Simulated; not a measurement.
Values are calculated unless marked as measured or tabulated.
The seaborgium ion Sg+, configuration [Rn] 5f14 6d2 7s2 7p1 (not the ground configuration).

Code: a radial shooting solver on a logarithmic mesh with Libxc functionals. Model: Dirac Kohn-Sham, PBEsol, spin-unpolarised, spherical densities, finite nucleus; open shells fill j = l - 1/2 first; Fermi nuclear charge, rms radius 5.97 fm (estimated from 0.836 A^(1/3) + 0.57 fm).

Energy parts (eV):
part                       energy
total                 -1108481.46
kinetic                1494888.33
electron-nucleus      -2988251.29
Hartree                 401726.88
exchange-correlation    -16845.38

Orbitals (lengths in bohr, moments of r in powers of bohr; r(90%) holds 90 % of the orbital's charge):
orbital  occ.  eigenvalue (eV)  r(90%)
1s1/2       2        -165077.2  0.0205
2s1/2       2        -32673.39  0.0718
2p1/2       2        -31745.44  0.0611
2p3/2       4        -23778.90  0.0775
3s1/2       2        -8617.032   0.175
3p1/2       2        -8172.542   0.167
3p3/2       4        -6270.971   0.197
3d3/2       4        -5573.069   0.175
3d5/2       6        -5226.281   0.183
4s1/2       2        -2383.953   0.363
4p1/2       2        -2171.244   0.361
4p3/2       4        -1641.690   0.418
4d3/2       4        -1308.250   0.417
4d5/2       6        -1217.973   0.432
4f5/2       6        -778.8291   0.418
4f7/2       8        -752.9208   0.426
5s1/2       2        -586.2950   0.714
5p1/2       2        -494.5927   0.735
5p3/2       4        -349.9358   0.854
5d3/2       4        -216.0642   0.936
5d5/2       6        -195.0535   0.976
5f5/2       6         -42.7988    1.31
5f7/2       8         -39.0907    1.35
6s1/2       2        -101.4325    1.53
6p1/2       2         -71.6319    1.69
6p3/2       4         -46.2360    2.06
6d3/2       2         -14.5687    3.07
6d5/2       0         -12.8601    3.29
7s1/2       2         -15.3901    3.93
7p1/2       1          -9.6111    4.80
7p3/2       0          -7.0410    5.84

The highest occupied level is 7p1/2 at -9.611 eV. The configuration is held as typed, so some empty levels lie below it. Summed over all electrons, <r^2> = 76.82 bohr^2, which gives a Langevin (diamagnetic) susceptibility term of -60.8 x 10^-6 cm^3/mol. The electron density at the nucleus is 2.049e+07 e/bohr^3.

Time and hardware: the run behind this took 0.3 s on one thread of Intel Xeon Platinum 8259CL. The host was shared with other jobs, which can slow a run.
